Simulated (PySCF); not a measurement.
Cost against size for one kind of job: PBE0-D3(BJ)/def2-SVP geometry optimisation, gas phase, def2 core potentials past Kr (PySCF); work: geometry optimisation from a GFN2-xTB start shaken at random. Hardware: one thread of an Intel Xeon at 2.50 GHz, no GPU, shared host. Times come from a shared host and carry two figures at best. Peak memory is the resident size of the whole Python process, interpreter and libraries included.

| species (SMILES) | atoms | electrons | basis functions | SCF cycles | gradient evaluations | wall time | peak memory |
| --- | --- | --- | --- | --- | --- | --- | --- |
| [CH3][PbH2][AsH2] | 10 | 128 | 107 | 38 | 6 | ? | ? |
| C=[C](C)[Ge@@H]1[CH2]C[C@H](CC)[CH2]1 | 28 | 104 | 248 | 65 | 10 | 21 min | 1.2 GiB |
| C=C(C)[C@H]1C[CH2][Ge@@H]([CH3])[CH2]C1 | 28 | 104 | 248 | 158 | 24 | ? | ? |
| C=C(C)[C@H]1C[CH2][Ge@H]([CH3])[CH2]C1 | 28 | 104 | 248 | 63 | 9 | 18 min | 1.1 GiB |
| CC[CH](CC)[GeH]1[CH2]C=C[CH2]1 | 28 | 104 | 248 | 52 | 8 | ? | ? |
| C=C[CH2][Ge@@H]1[CH2]C[C@@]1(C)CC | 28 | 104 | 248 | 52 | 8 | 17 min | 1.1 GiB |

Task: Estimate the withheld figures.

Result: `[CH3][PbH2][AsH2]`: 99 s, 0.45 GiB; `C=C(C)[C@H]1C[CH2][Ge@@H]([CH3])[CH2]C1`: 48 min, 1.2 GiB; `CC[CH](CC)[GeH]1[CH2]C=C[CH2]1`: 16 min, 1.1 GiB.

Task: With all rows, how does the wall time grow with the number of basis functions N?

Result: A straight line through log(time) against log(N) has slope 3.1 between N = 107 and 248, and the rows scatter about it by a factor of about 1.6 (standard error of the fit). This is a fit to these rows, whose iteration counts differ, not the method's formal scaling.

Task: Which species took longest, and how many times the shortest run?

Result: `C=C(C)[C@H]1C[CH2][Ge@@H]([CH3])[CH2]C1`, at 48 min: about 29 times the shortest (99 s).
